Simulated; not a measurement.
`[SiH3]O[SiH2][SiH3]` + `N#CO` → `N#CO[SiH3]` + disiloxane at 600 K and 1 bar (cleavage of the Si–Si bond).

Calculated with an electronic-structure code (gas phase, PBE0-D4/def2-TZVP geometries, no zero-point term in ΔE). CCSD(T)/CBS adds triple-zeta CCSD(T) − MP2 to the extrapolated MP2 energy (def2 sets, frozen cores). This one scheme is used for every species. Each species was taken in one conformer, which may not be the lowest.

```csv
species,CCSD(T)/CBS energy (Eh),H − E (kJ/mol),S (J/(mol·K))
`[SiH3]O[SiH2][SiH3]`,-947.28799,261.8,505.5
`N#CO`,-168.48100,84.3,277.2
`N#CO[SiH3]`,-458.79584,144.5,367.3
`[SiH3]O[SiH3]`,-657.01000,196.3,409.5
```

H − E and S are ideal-gas, rigid-rotor, harmonic terms from PBE0-D4/def2-TZVP, for one conformer and one mirror image of each species. 1 Eh = 2625.50 kJ/mol, R = 8.31446 J/(mol·K).

Task: By hand: ΔE, ΔH, ΔS and ΔG.

Result: ΔE = (-458.79584) + (-657.01000) − (-947.28799) − (-168.48100) = -0.03685 Eh = -96.7 kJ/mol. Δ(H − E) = 144.5 + 196.3 − 261.8 − 84.3 = -5.3, so ΔH = -102.0 kJ/mol. ΔS = 367.3 + 409.5 − 505.5 − 277.2 = -5.9 J/(mol·K). ΔG = -102.0 − 600 × (-5.9)/1000 = -98.5 kJ/mol.

Task: By hand: the equilibrium constant, and the temperature at which ΔG would vanish if ΔH and ΔS stayed fixed.

Result: log₁₀ K = −ΔG/(RT ln 10) = 8.6. ΔG = 0 at ΔH/ΔS = 17288 K, far beyond where these terms or the molecules hold.

The number of gas molecules stays the same, so ΔS is small and ΔH decides. A doubt of 5 kJ/mol in ΔE shifts log₁₀ K by 0.4 here. Other conformers and mirror images would add mixing entropy, several J/(mol·K) or more a flexible species. Modes under 60 cm⁻¹, often nearly free rotors, make the harmonic entropy too high. These are equilibria of isolated gas molecules and say nothing of rates. Largest T1 diagnostic: 0.014 (customary marks: 0.02 for closed shells, 0.045 for open ones).

Wall-clock times of runs on species here (4 to 12 atoms): PBE0-D4/def2-TZVP relaxation (4 runs), 6.5 s to 3.1 min each; PBE0-D4/def2-TZVP vibrational analysis (4 runs), 22 s to 2.3 min each. They ran on 2 to 4 threads of various AMD EPYC and Arm Neoverse processors (where recorded). Some hosts were shared, so the times are rough. The program was a development build.
